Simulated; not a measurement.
Species: Pd I. Configuration: [Kr] 4d10.

All-electron calculation, Dirac Kohn-Sham, PBE, spin-unpolarised, spherical densities, finite nucleus; Fermi nuclear charge, rms radius 4.5318 fm. Program: a radial shooting solver on a logarithmic mesh with Libxc functionals.

Energy parts (hartree):
part                        energy
total                  -5046.84357
kinetic                 5271.19890
electron-nucleus      -12233.61939
Hartree                 2059.81713
exchange-correlation    -144.24020

Orbitals (lengths in bohr, moments of r in powers of bohr; r(90%) holds 90 % of the orbital's charge):
| orbital | occ. | eigenvalue (hartree) | r(90%) |
|---|---|---|---|
| 1s1/2 | 2 | -887.5553 | 0.0571 |
| 2s1/2 | 2 | -129.5514 | 0.214 |
| 2p1/2 | 2 | -120.1676 | 0.192 |
| 2p3/2 | 4 | -114.3097 | 0.199 |
| 3s1/2 | 2 | -23.35643 | 0.559 |
| 3p1/2 | 2 | -19.65241 | 0.560 |
| 3p3/2 | 4 | -18.63141 | 0.575 |
| 3d3/2 | 4 | -12.07348 | 0.564 |
| 3d5/2 | 6 | -11.86992 | 0.569 |
| 4s1/2 | 2 | -3.13399 | 1.38 |
| 4p1/2 | 2 | -1.99271 | 1.52 |
| 4p3/2 | 4 | -1.83006 | 1.57 |
| 4d3/2 | 4 | -0.15862 | 2.62 |
| 4d5/2 | 6 | -0.14264 | 2.69 |

The highest occupied level is 4d5/2 at -3.881 eV. The density falls to 0.001 e/bohr^3 at r = 4.08 bohr.

Timing: the calculation behind this needed 0.12 s (wall time) on one thread (processor not recorded).
